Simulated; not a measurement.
Input (revPBE/def2-TZVPD):

Input:
```yaml
crystal:
  periodic: [false, false, false]
  atoms:
    - {symbol: O, position_ang: [1.39901660, -0.49795935, 0.03366731]}
    - {symbol: B, position_ang: [0.19588406, -0.06972205, 0.00471395]}
    - {symbol: O, position_ang: [-0.98129508, -0.92517319, -0.15754506]}
    - {symbol: O, position_ang: [-0.18219759, 1.33930127, 0.12954563]}
    - {symbol: H, position_ang: [-1.78320164, -0.46787925, 0.10955747]}
    - {symbol: H, position_ang: [-1.08041008, 1.48713965, -0.17847023]}
basis:
  gaussian:
    orbitals: def2-TZVPD
hamiltonian:
  xc: {name: revPBE}
total_charge: -1
output: {forces: true}
```

Output:

```
WARN dft: RAYON_NUM_THREADS=1 ignored (pool sized by the plan → 1); use --threads N
Functional definition: revPBE
integrals: 0.07 GiB planned
819 factors; their error is unknown
mean field: 0.60 GiB planned
mean field evaluation 1: about -6850.1606 eV, gradient 5.4e1 eV
mean field evaluation 2: about -6693.4241 eV, gradient 2.0e2 eV
mean field evaluation 4: about -6854.8171 eV, gradient 1.7e1 eV
mean field evaluation 8: about -6855.3013 eV, gradient 2.2e-1 eV
mean field evaluation 16: about -6855.2899 eV, gradient 1.5e-4 eV
mean field -6855.28993442 eV, -251.9272584076 hartree, gradient 1.7e-5 eV, S^2 0.000000; 0 other end points of the search recorded, 0 dependent functions left out
the calculation of the forces begins
reference -6855.28999024 eV, -251.9272604588 hartree; 16, 16 occupied and 159, 159 virtual orbitals, 819 factors
Total energy: -6855.28999024 eV, -251.9272604588 hartree
Atom 0 at     1.399017    -0.497959     0.033667 Å, force     1.028369    -0.366033     0.024748 eV/Å
Atom 1 at     0.195884    -0.069722     0.004714 Å, force    -0.606448     0.215856    -0.014594 eV/Å
Atom 2 at    -0.981295    -0.925173    -0.157545 Å, force     0.035860    -0.627314    -0.180495 eV/Å
Atom 3 at    -0.182198     1.339301     0.129546 Å, force     0.416205     0.466408     0.191374 eV/Å
Atom 4 at    -1.783202    -0.467879     0.109557 Å, force    -0.413413     0.230176     0.113549 eV/Å
Atom 5 at    -1.080410     1.487140    -0.178470 Å, force    -0.460572     0.080906    -0.134581 eV/Å
Dipole moment:    -1.065410     0.379217    -0.025639 e Å
```
